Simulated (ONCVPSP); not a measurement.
## Pseudopotential generation for Ba (Z = 56): ONCV, PW91, scalar-relativistic.

The input file (ONCVPSP 4.0.1):

```
# ATOM AND REFERENCE CONFIGURATION
# atsym  z   nc   nv     iexc    psfile
  Ba 56.00   11    2  -109134      upf
#
#   n    l    f
    1    0    2.00
    2    0    2.00
    2    1    6.00
    3    0    2.00
    3    1    6.00
    3    2   10.00
    4    0    2.00
    4    1    6.00
    4    2   10.00
    5    0    2.00
    5    1    6.00
    6    0    1.00
    6    1    1.00
#
# PSEUDOPOTENTIAL AND OPTIMIZATION
# lmax
    2
#
#   l,   rc,      ep,       ncon, nbas, qcut
    0    4.00    0.00    5    9    1.60
    1    3.45    0.00    4    9    2.20
    2    4.20    0.02    4    7    2.30
#
# LOCAL POTENTIAL
# lloc, lpopt,  rc(5),   dvloc0
    4    5    2.15    6.00
#
# VANDERBILT-KLEINMAN-BYLANDER PROJECTORs
# l, nproj, debl
    0    2    3.70
    1    2    1.00
    2    1    3.20
#
# MODEL CORE CHARGE
# icmod, fcfact, rcfact
    3    2.00    1.80
#
# LOG DERIVATIVE ANALYSIS
# epsh1, epsh2, depsh
   -2.00    5.00    0.02
#
# OUTPUT GRID
# rlmax, drl
    6.00    0.01
#
# TEST CONFIGURATIONS
# ncnf
    4
# nvcnf
#   n    l    f
    2
    6    0    2.00
    6    1    0.00
#
    2
    6    0    1.00
    6    1    0.00
#
    2
    6    0    1.50
    6    1    0.00
#
    3
    6    0    0.00
    6    1    0.00
    5    2    1.00
#
```

Command:

```bash
oncvpsp.x < Ba.dat > Ba.out
```

Resulting log (shortened: citation, most of the input echo, consistency checks and plot data are left out):

```
[... start of the log left out ...]

    Energy error per electron        Cutoff
         Ha          eV             Ha
         0.01000     0.27211        0.61
         0.00100     0.02721        1.28
         0.00010     0.00272        3.38
         0.00001     0.00027       11.11

Calculating optimized projector #   2

 for l=   0

    Fraction of norm inside rc  0.157391
    Optimizing pswf for qcut=   1.60 a_B^-1,  ecut=   1.27 Ha
    Residual kinetic energy error=  9.15D-01 Ha

    Energy error per electron        Cutoff
         Ha          eV             Ha
         0.01000     0.27211       10.11
         0.00100     0.02721       17.05
         0.00010     0.00272       19.09
         0.00001     0.00027       20.80

   Wellstate for l =  1  n =  8
     eigenvalue =   0.9355
     asymptotic potential =   1.4355
     half-point radius =  7.6091

Calculating optimized projector #   1

 for l=   1

    Fraction of norm inside rc  0.067256
    Optimizing pswf for qcut=   2.20 a_B^-1,  ecut=   2.43 Ha

optimize: ERROR ps0norm > uunorm, code will stop
```

The run stopped because the continuity conditions at rc already need more norm inside rc than the all-electron wave has, so norm conservation cannot be met.

The run took about 1.4 s on one core of a shared server CPU.
